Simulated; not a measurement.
The gradient vanishes at this geometry of SbF3.

```xyz
4

Sb     0.2351     0.1741     0.0674
F     -1.2469    -0.9234    -0.3577
F     -0.6431     1.9190     0.1626
F      1.6548    -1.1698     0.1277
```
Charge 0, spin multiplicity 3.

Question: Is this stationary point a minimum or a saddle point for r2SCAN/def2-TZVP with def2 ECPs, unrestricted? Give the evidence from the Hessian.

Answer: Minimum. Vibrational wavenumbers (cm⁻¹): 82, 176, 191, 517, 525, 638. At this level the state lies 81.4 kcal/mol above the end found at multiplicity 1. At this point <S²> = 2.01. Spin–orbit coupling is left out, which matters for heavy atoms.
